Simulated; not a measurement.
Gas-phase electronic energies from the program, PBE0-D4/def2-TZVP geometries. CCSD(T)/CBS adds triple-zeta CCSD(T) − MP2 to the extrapolated MP2 energy (def2 sets, frozen cores). This one scheme is used for every species. Functionals use def2-TZVPP. B3LYP here is the variant with VWN-RPA as its local correlation; programs differ in this. For Ga outer-core shells are correlated without core-valence functions, which leaves a few kJ/mol of doubt a bond. Scalar relativity is left out up to krypton. Each species was taken in one conformer, which may not be the lowest. Close contacts that the SMILES don't draw, and that count in the energies: Ga···Cl 2.80 Å in `ClC(Cl)[CH2][GaH2]`.

`OC#C[CH2][GaH2]` + `ClCCl` → `ClC(Cl)[CH2][GaH2]` + `C#CO`  (formal exchange of groups at a C–C bond)

```csv
level,ΔE (kJ/mol),difference from CCSD(T)/CBS
B97M-V,-1.9,5.2
r2SCANh-D4,-1.6,5.5
BHLYP-D4,2.6,9.7
CAM-B3LYP-D4,3.5,10.6
ωB97X-V,-0.3,6.8
ωB97M-V,-4.8,2.3
PBE,8.7,15.8
BLYP,15.3,22.4
PBE0,9.6,16.7
B3LYP,14.3,21.4
r2SCANh,-0.1,7.0
r2SCAN0,2.0,9.1
RPA@PBE/def2-TZVPP,-7.9,-0.8
HF/def2-QZVPP,19.9,27.0
HF/CBS(def2),20.0,27.1
MP2/CBS(def2),-8.9,-1.8
CCSD(T)/CBS,-7.1,0
```

(1) What do rigid-rotor, harmonic-oscillator terms from PBE0-D4/def2-TZVP frequencies (298.15 K, 1 bar) make of the CCSD(T)/CBS value? (Estimate.)

Largest T1 diagnostic among the species: 0.013.

Answers

(1) The calculation gave: ΔZPE = -2.3 kJ/mol, ΔH = -10.0 kJ/mol, ΔS = -24 J/(mol·K), ΔG = -2.8 kJ/mol.

At CCSD(T), def2-SVP lies −8.7 kJ/mol from the extrapolated value and def2-TZVPP +0.1 kJ/mol. Leaving LDA and LC-ωPBE aside and taking each functional with its dispersion term where it has one, the values, not all of them listed here, spread over 9.5 kJ/mol, from ωB97M-V to B2PLYP. LDA lies −13.6 kJ/mol from PBE without D4. In def2-TZVPP, CCSD(T) changes the Hartree–Fock value by −25.8 kJ/mol (the triples alone add −5.1 kJ/mol) and MP2 changes it by −27.7 kJ/mol.

CCSD(T)/CBS has its own doubt, a few kJ/mol and more with outer-core shells, so smaller differences from it don't rank the levels.

Wall-clock times of runs on species here (5 to 10 atoms): LC-wPBE/def2-TZVPP single point (4 runs), 0.55 to 4.3 s each; CAM-B3LYP-D4/def2-TZVPP single point (4 runs), 0.55 to 7 s each; r2SCANh-D4/def2-TZVPP single point (4 runs), 1 to 11 s each; B97M-V/def2-TZVPP single point (4 runs), 1.4 to 17 s each; MP2/def2-QZVPP single point (2 runs), 8.5 to 48 s each; PBE0-D4/def2-TZVP vibrational analysis (4 runs), 10 s to 4.3 min each. They ran on 4 threads of various AMD EPYC and Arm Neoverse processors. The hosts were shared, and the program was a development build.
